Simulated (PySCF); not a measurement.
Here is a job for PySCF.
```python
from pyscf import gto, scf, dft, tdscf

mol = gto.Mole()
mol.atom = '''
    C     0.274514    1.101906    0.290026
    C     1.127797    0.097396   -0.129268
    N     0.473524   -1.054940   -0.381024
    C    -0.820774   -0.781397   -0.117780
    C    -1.004757    0.524963    0.297568
    H     0.538253    2.120371    0.556685
    H     2.204528    0.155130   -0.263194
    H    -1.578065   -1.550794   -0.240893
    H    -1.940071    1.002664    0.571296
'''
mol.basis = '6-31g'
mol.charge = -1
mol.spin = 0
mol.verbose = 4
mol.build()

mf = dft.RKS(mol)
mf.xc = 'wb97x'
mf.kernel()
td = mf.TDDFT()
td.nstates = 5
td.kernel()
td.analyze()
```

Problem. Predict the number of basis functions from PySCF with WB97X/6-31G, TDDFT.

Solution. 53

Problem. Predict the excitation energies found from WB97X/6-31G, TDDFT.

Solution. 7.36, 7.40, 7.53, 7.70, 8.13 eV (singlets). These hang on the small basis: 6-31G has no diffuse functions, which an anion needs, and the states lie above the energy that detaches an electron. They aren't the anion's true lowest excitations.

Problem. Estimate the HOMO energy that WB97X/6-31G, TDDFT returns for this input.

Solution. -1.94 eV, not converged with the basis, since diffuse functions are missing
